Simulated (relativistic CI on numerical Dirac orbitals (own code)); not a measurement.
**Pa⁵⁷⁺: computed level list**

Computed by Dirac-Coulomb-Breit CI, separate exchange-only KLI orbitals for each configuration, QED by a radiative potential, unscaled Slater integrals (own radial code, finite nucleus).

CI space (outside the closed core [Ar] 3d10): 4s2 4p4, 4s 4p5, 4s2 4p3 4d, 4p6, 4s2 4p3 4f, 4s 4p4 4d, 4s 4p4 4f, 4s2 4p2 4d 4f, 4p5 4d, 4s 4p3 4d2, 4p5 4f, 4p4 4d2, 4p3 4d3, 4p3 4d2 4f. Double excitations out of closed p, d and f shells are left out; levels of such configurations are missing from the list, as are those of other unlisted configurations, and high levels can miss mixing partners.

The lowest level is 4s2 4p4 3P_2, with 68 % of that term; Hund's rules for 4s2 4p4 give 3P with J = 2, in agreement.

| No. | Configuration | Term | J | E (eV) | % | Lifetime (s) |
| --- | --- | --- | --- | --- | --- | --- |
| 1 | 4s2 4p4 | 3P | 2 | 0.000 | 68 |  |
| 2 | 4s2 4p4 | 1S | 0 | 13.598 | 65 | 6.08e-02 |
| 3 | 4p3(2P°) 4d | 3D° | 2 | 213.893 | 32 | 3.55e-11 |
| 4 | 4p3(2P°) 4d | 3P° | 0 | 217.835 | 63 | 5.30e-01 |
| 5 | 4p3(2P°) 4d | 3D° | 1 | 219.196 | 34 | 1.42e-11 |
| 6 | 4p3(2P°) 4d | 3F° | 3 | 219.618 | 28 | 1.81e-10 |
| 7 | 4p3(2P°) 4d | 3F° | 4 | 275.470 | 51 | 9.24e-07 |
| 8 | 4p3(2D°) 4d | 3D° | 2 | 281.312 | 34 | 2.31e-12 |
| 9 | 4s2 4p4 | 3P | 1 | 285.993 | 100 | 3.84e-09 |
| 10 | 4s2 4p4 | 1D | 2 | 291.941 | 68 | 6.14e-09 |
| 11 | 4p3(2P°) 4d | 3D° | 3 | 295.999 | 43 | 7.46e-13 |
| 12 | 4p3(4S°) 4d | 3D° | 1 | 301.095 | 35 | 1.14e-12 |
| 13 | 4s 4p5 | 3P° | 2 | 434.926 | 92 | 6.05e-13 |
| 14 | 4s 4p5 | 1P° | 1 | 452.472 | 52 | 3.34e-13 |
| 15 | 4p3(2D°) 4d | 3F° | 2 | 493.023 | 44 | 5.27e-11 |
| 16 | 4p3(2D°) 4d | 3D° | 1 | 493.151 | 44 | 3.29e-12 |
| 17 | 4p3(4S°) 4d | 5D° | 0 | 493.985 | 54 | 1.83e-11 |
| 18 | 4p3(2D°) 4d | 3G° | 3 | 498.459 | 34 | 1.19e-11 |
| 19 | 4p3(2D°) 4d | 3G° | 4 | 503.715 | 50 | 1.90e-08 |
| 20 | 4p3(2P°) 4d | 3F° | 2 | 512.653 | 68 | 2.85e-12 |
| 21 | 4p3(2D°) 4d | 3D° | 3 | 524.004 | 40 | 1.47e-13 |
| 22 | 4p3(2D°) 4d | 3P° | 2 | 526.310 | 32 | 1.23e-13 |
| 23 | 4p3(2P°) 4f | 3F | 3 | 527.039 | 32 | 1.76e-12 |
| 24 | 4p3(2D°) 4d | 3S° | 1 | 528.691 | 36 | 1.05e-13 |
| 25 | 4p3(2P°) 4f | 3F | 2 | 532.447 | 39 | 1.70e-12 |
| 26 | 4p3(2P°) 4f | 3G | 4 | 534.835 | 29 | 1.43e-12 |
| 27 | 4p3(2P°) 4f | 3D | 1 | 535.647 | 57 | 1.62e-12 |
| 28 | 4p3(2P°) 4d | 3D° | 1 | 539.220 | 45 | 1.22e-13 |
| 29 | 4p3(2P°) 4f | 3D | 3 | 550.979 | 33 | 2.34e-12 |
| 30 | 4p3(2P°) 4f | 3G | 5 | 551.224 | 51 | 1.90e-12 |

Energies count from the lowest computed level; ° marks odd parity; lifetimes are radiative, by E1, M1, E2, M2, E3 decay to levels of this space only. Percentages are summed over parent terms; the parents shown are those of the largest component, closed shells are left out there.

The mean weight of the leading LS term, summed over parents, in these 30 levels is 48 %, and that of the leading jj configuration (from the same eigenvectors) 97 %, so jj coupling describes them better and the LS labels are nominal.

At this charge energies of transitions that change n are usually good to better than 1 %, and those within a shell (Δn = 0) to a few per cent.

LS names give the leading component of a level, which can be under half, so a name can repeat, a term be missing and a line seem to break the LS rules.

The run behind this took 3 s on one thread of Intel Xeon Platinum 8488C (Sapphire Rapids). The host was shared with other jobs, which can slow a run.
